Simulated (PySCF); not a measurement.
**A parent and its derivatives**

Theory: PySCF, TDDFT CAM-B3LYP/def2-SVPD, vertical, gas phase, core orbitals frozen in the response. Geometries: PBE0-D3(BJ)/def2-SVP; one conformer of each isolated species. Triplets are in the Tamm–Dancoff approximation. 'Strongest' means the level of largest summed f among the lowest 10 singlets; it needn't be the same kind of state in each. Relativistic effects are left out although some hold elements past zinc.

Parent: `CC(=O)[SiH3]`, with lowest singlet excitation energy 3.58 eV, lowest triplet energy 2.94 eV, energy of the strongest computed level 8.17 eV, LUMO energy -0.13 eV. Its spectrum: 3.58 eV (f 0.001); 6.48 eV (f 0.004); 7.14 eV (f 0.106); 7.32 eV (f 0.034); 7.43 eV (f 0.095).

Shifts from the parent:

| change | SMILES | Δ S1 (eV) | Δ T1 (eV) | Δ strongest (eV) | Δ LUMO (eV) |
| --- | --- | --- | --- | --- | --- |
| H on Si replaced by Br | CC(=O)[SiH2]Br | +0.02 | +0.02 | -0.71 | -0.31 |
| H on Si replaced by F | CC(=O)[SiH2]F | +0.01 | 0.00 | -0.25 | -0.24 |

Q: Predict the same shifts for this change: H on Si replaced by CONMe2 (`CC(=O)[SiH2]C(=O)N(C)C`).

A: Δ lowest singlet excitation energy -0.05 eV, Δ lowest triplet energy -0.03 eV, Δ energy of the strongest computed level -1.37 eV, Δ LUMO energy -0.20 eV. Spectrum: 351 nm (f 0.004); 260 nm (f 0.012); 218 nm (f 0.058); 215 nm (f 0.016); 197 nm (f 0.092). S1 falls most with H on Si replaced by CONMe2 (-0.05 eV), and none raises it by more than 0.03 eV. S1 is simply the lowest singlet of each species and needn't be the same kind of state throughout.

Lowest levels of each derivative:
- `CC(=O)[SiH2]Br`: 3.60 eV (f 0.001); 6.15 eV (f 0.022); 6.67 eV (f 0.008)
- `CC(=O)[SiH2]C(=O)N(C)C`: 3.53 eV (f 0.004); 4.76 eV (f 0.012); 5.68 eV (f 0.058)
- `CC(=O)[SiH2]F`: 3.59 eV (f 0.001); 6.27 eV (f 0.000); 6.84 eV (f 0.010)

Run times: 4 timed runs behind this (TDDFT CAM-B3LYP/def2-SVPD; inputs of 10 to 20 atoms) took 94 s to 10 min of wall time each, on one thread of Arm Neoverse V1 or Intel Xeon at 2.5 GHz. The hosts were shared, so the times are rough.
